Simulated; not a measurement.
All-electron atom: Rg LII in [Xe] 4f4 6s2 (not the ground configuration). All-electron calculation, Dirac Kohn-Sham, PBE, spin-unpolarised, spherical densities, point nucleus; open shells fill j = l - 1/2 first. Program: a radial shooting solver on a logarithmic mesh with Libxc functionals.

Normalised radial functions P(r) = r R(r) (large component), r in bohr:

```
   r/bohr * 5p3/2 (the largest magnitude, 1.84, reaches the edge; | marks zero)
 0.001308                             *
 0.001499                             *
 0.001703                             *
 0.001952                             *
 0.002236                             |*
 0.002541                             |*
 0.002911                             |*
 0.003336                             |*
 0.003791                             |*
 0.004343                             | *
 0.004936                             | *
 0.005656                             | *
 0.006479                             |  *
 0.007364                             |  *
 0.008437                             |   *
 0.009666                             |    *
  0.01099                             |     *
  0.01259                             |      *
  0.01442                             |      *
  0.01639                             |       *
  0.01878                             |        *
  0.02134                             |        *
  0.02445                             |         *
  0.02801                             |        *
  0.03184                             |       *
  0.03648                             |      *
  0.04179                             |   *
   0.0475                             |*
  0.05441                          *  |
  0.06185                      *      |
  0.07085                   *         |
  0.08118                 *           |
  0.09226                *            |
   0.1057                   *         |
   0.1211                        *    |
   0.1376                             |*
   0.1577                             |        *
   0.1807                             |              *
   0.2053                             |                *
   0.2352                             |              *
   0.2674                             |       *
   0.3063                          *  |
   0.3509               *             |
   0.3989      *                      |
    0.457  *                          |
   0.5236    *                        |
    0.595         *                   |
   0.6817                *            |
    0.781                      *      |
   0.8877                          *  |
    1.017                            *|
    1.156                             *
    1.324                             *
    1.517                             *
    1.724                             *
    1.976                             *
```

5p3/2: eigenvalue -2256.9 eV, 3 radial nodes at r = 0.0490, 0.135, 0.297 bohr, <r> = 0.461 bohr, 90 % of the charge inside 0.643 bohr.

The run behind this took 0.15 s of wall time on one thread (processor not recorded).
